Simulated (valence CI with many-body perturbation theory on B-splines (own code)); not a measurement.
**Mt LXXVIII: electric-dipole lines**

Method: relativistic CI+MBPT: four valence electrons over a frozen Dirac-Fock core [Ar] 3d10, a basis of 11 s, 11 p, 9 d, 7 f, 5 g, 2 h, 1 i functions for each j, with the one-electron correlation potential Σ1 (screened to all orders), the two-electron term Σ2, the three-electron term Σ3, Breit, model QED; selected single and double excitations, second order for the rest (own B-spline code, finite nucleus).

No measured spectrum was set against this ion. As an estimate, large intervals hold to a few tenths of a per cent, small ones and those within an open d or f shell to about a per cent.

Lines 51 to 100 of 254 in falling wavelength, among levels below 173.07 Ry, chosen from the strongest by gf and those to the six lowest levels. Wavelengths and rates use the calculated energies. Electric multipoles are in the length gauge, E1 and E2 with the static RPA response of the core. Weak lines are less certain than strong ones. Lines between different terms over intervals too small for the method are left out, as are lines whose strength nearly cancels. The highest levels of a list are the least certain.

Levels are named by their leading jj configuration (3d3/2^4 stands for four electrons in 3d with j = 3/2), which in mixed levels can hold well under half, so a name can repeat and another be missing. Letters in brackets count levels of one name in rising energy.

```
λ vac (Å)                           Upper                           Lower   A (s⁻¹)  log gf  Branch %
    54.36       (4p1/2^2 4p3/2 4d3/2) J=3      (4s 4p1/2 4p3/2 4d3/2) J=4  1.65e+11   -0.29       1.0
    53.71       (4p1/2^2 4p3/2 4d3/2) J=2  (4s 4p1/2 4p3/2 4d3/2) J=3 [a]  1.11e+11   -0.62       1.3
    51.46           (4p1/2^2 4p3/2^2) J=2      (4s 4p1/2 4p3/2^2) J=2 [a]  4.76e+10   -1.02       0.3
    50.27       (4p1/2^2 4p3/2 4d3/2) J=1  (4s 4p1/2 4p3/2 4d3/2) J=2 [a]  1.08e+11   -0.91       0.9
    47.42          (4s 4p1/2^2 4d3/2) J=1          (4s 4p1/2^2 4p3/2) J=1  6.96e+10   -1.15      36.7
    47.25  (4s 4p1/2 4p3/2 4d3/2) J=2 [a]          (4s 4p1/2 4p3/2^2) J=3  5.85e+10   -1.01       1.3
    46.13          (4s 4p1/2^2 4d3/2) J=2          (4s 4p1/2^2 4p3/2) J=1  1.50e+10   -1.62       7.6
    45.85  (4s 4p1/2 4p3/2 4d3/2) J=2 [b]      (4s 4p1/2 4p3/2^2) J=2 [b]  6.57e+10   -0.99       0.4
    45.21       (4p1/2^2 4p3/2 4d3/2) J=2           (4p1/2^2 4p3/2^2) J=2  7.35e+10   -0.95       0.9
    44.90          (4s^2 4p1/2 4d3/2) J=2          (4s^2 4p1/2 4p3/2) J=2  6.31e+10   -1.02      94.0
    43.83          (4s^2 4p1/2 4d3/2) J=2          (4s^2 4p1/2 4p3/2) J=1  4.06e+09   -2.23       6.0
    43.49          (4s 4p1/2^2 4d3/2) J=1          (4s 4p1/2^2 4p3/2) J=2  2.04e+10   -1.76      10.8
    42.40          (4s 4p1/2^2 4d3/2) J=2          (4s 4p1/2^2 4p3/2) J=2  7.37e+10   -1.00      37.5
    39.11          (4s^2 4p1/2 4d3/2) J=1          (4s^2 4p1/2 4p3/2) J=1  4.63e+10   -1.50       0.1
    35.72          (4s 4p1/2^2 4f7/2) J=3          (4s 4p1/2^2 4d5/2) J=2  6.01e+11   -0.09      65.2
    35.41          (4s^2 4p1/2 4f7/2) J=3          (4s^2 4p1/2 4d5/2) J=3  5.83e+10   -1.12       7.3
    35.33          (4s^2 4p1/2 4f7/2) J=4          (4s^2 4p1/2 4d5/2) J=3  6.30e+11    0.03      99.9
    35.17          (4s^2 4p1/2 4f7/2) J=3          (4s^2 4p1/2 4d5/2) J=2  7.42e+11   -0.02      92.5
    35.00          (4s 4p1/2^2 4f7/2) J=4          (4s 4p1/2^2 4d5/2) J=3  5.71e+11   -0.03      81.2
    33.87          (4s 4p1/2^2 4d5/2) J=3          (4s^2 4p1/2 4d3/2) J=2  5.58e+08   -3.17       0.0
    32.62          (4s 4p1/2^2 4d5/2) J=2          (4s^2 4p1/2 4d3/2) J=2  1.89e+09   -2.82       0.1
    29.63  (4s 4p1/2 4p3/2 4d5/2) J=1 [a]      (4s 4p1/2 4p3/2^2) J=1 [b]  3.15e+11   -0.90      12.5
    29.14  (4s 4p1/2 4p3/2 4d5/2) J=2 [b]      (4s 4p1/2 4p3/2^2) J=2 [b]  6.67e+11   -0.37      10.7
    29.06  (4s 4p1/2 4p3/2 4d5/2) J=2 [b]      (4s 4p1/2 4p3/2^2) J=1 [a]  1.99e+11   -0.90       3.2
    28.63  (4s 4p1/2 4p3/2 4d5/2) J=1 [b]      (4s 4p1/2 4p3/2^2) J=1 [b]  3.81e+11   -0.85       3.7
    28.45  (4s 4p1/2 4p3/2 4d5/2) J=3 [a]          (4s 4p1/2 4p3/2^2) J=3  1.20e+11   -0.99       4.1
    28.45  (4s 4p1/2 4p3/2 4d5/2) J=1 [b]      (4s 4p1/2 4p3/2^2) J=2 [b]  2.96e+11   -0.97       2.9
    28.36  (4s 4p1/2 4p3/2 4d5/2) J=1 [a]          (4s 4p1/2 4p3/2^2) J=0  6.57e+11   -0.62      26.1
    28.34          (4s 4p1/2^2 4d5/2) J=2          (4s 4p1/2^2 4p3/2) J=1  1.54e+12   -0.03      78.8
    28.21          (4s^2 4p3/2 4d5/2) J=2              (4s^2 4p3/2^2) J=2  1.30e+12   -0.11      93.7
    28.09          (4s^2 4p1/2 4f5/2) J=2          (4s^2 4p1/2 4d3/2) J=1  1.00e+12   -0.23      76.3
    28.00          (4s^2 4p1/2 4d5/2) J=2          (4s^2 4p1/2 4p3/2) J=2  2.53e+11   -0.83      11.7
    27.98  (4s 4p1/2 4p3/2 4d5/2) J=3 [b]          (4s 4p1/2 4p3/2^2) J=3  1.20e+12   -0.01      22.1
    27.95  (4s 4p1/2 4p3/2 4d5/2) J=2 [a]      (4s 4p1/2 4p3/2^2) J=2 [a]  1.27e+12   -0.13      27.7
    27.95  (4s 4p1/2 4p3/2 4d5/2) J=1 [c]      (4s 4p1/2 4p3/2^2) J=1 [b]  4.06e+11   -0.85       4.2
    27.92      (4s 4p1/2 4p3/2 4d5/2) J=0      (4s 4p1/2 4p3/2^2) J=1 [b]  1.84e+12   -0.67      40.9
    27.85          (4s^2 4p1/2 4d5/2) J=3          (4s^2 4p1/2 4p3/2) J=2  1.78e+12    0.16     100.0
    27.81  (4s 4p1/2 4p3/2 4d5/2) J=2 [c]      (4s 4p1/2 4p3/2^2) J=1 [b]  3.51e+11   -0.69       2.0
    27.72          (4s 4p1/2^2 4d5/2) J=3          (4s 4p1/2^2 4p3/2) J=2  1.70e+12    0.14      94.4
    27.71  (4s 4p1/2 4p3/2 4d5/2) J=4 [b]          (4s 4p1/2 4p3/2^2) J=3  1.03e+12    0.03      23.7
    27.70  (4s 4p1/2 4p3/2 4d5/2) J=1 [c]      (4s 4p1/2 4p3/2^2) J=1 [a]  1.69e+12   -0.23      17.6
    27.67      (4s 4p1/2 4p3/2 4d5/2) J=0      (4s 4p1/2 4p3/2^2) J=1 [a]  7.08e+11   -1.09      15.8
    27.63  (4s 4p1/2 4p3/2 4d5/2) J=2 [c]      (4s 4p1/2 4p3/2^2) J=2 [b]  3.73e+11   -0.67       2.1
    27.60          (4s^2 4p3/2 4d5/2) J=1              (4s^2 4p3/2^2) J=0  2.08e+12   -0.15      84.2
    27.59  (4s 4p1/2 4p3/2 4d5/2) J=2 [b]          (4s 4p1/2 4p3/2^2) J=3  3.72e+11   -0.67       6.0
    27.58          (4s^2 4p1/2 4d5/2) J=2          (4s^2 4p1/2 4p3/2) J=1  1.90e+12    0.04      88.3
    27.56  (4s 4p1/2 4p3/2 4d5/2) J=2 [c]      (4s 4p1/2 4p3/2^2) J=1 [a]  1.18e+12   -0.17       6.7
    27.52  (4s 4p1/2 4p3/2 4d5/2) J=3 [d]      (4s 4p1/2 4p3/2^2) J=2 [b]  2.91e+12    0.36      16.1
    27.52  (4s 4p1/2 4p3/2 4d5/2) J=2 [d]      (4s 4p1/2 4p3/2^2) J=1 [b]  2.18e+12    0.09       9.7
    27.44  (4s 4p1/2 4p3/2 4d5/2) J=1 [b]          (4s 4p1/2 4p3/2^2) J=0  1.15e+12   -0.41      11.3
```

How does gf follow from A for the line at 50.27 Å?

gf = 1.4992 × (2J+1)_upper × A / σ², with σ = 1989360 cm⁻¹ and 2J+1 = 3: gf = 0.123.

Time and hardware: the calculation behind this needed 3.5 min on one thread of Arm Neoverse V1. The host was shared with other jobs, which can slow a run.
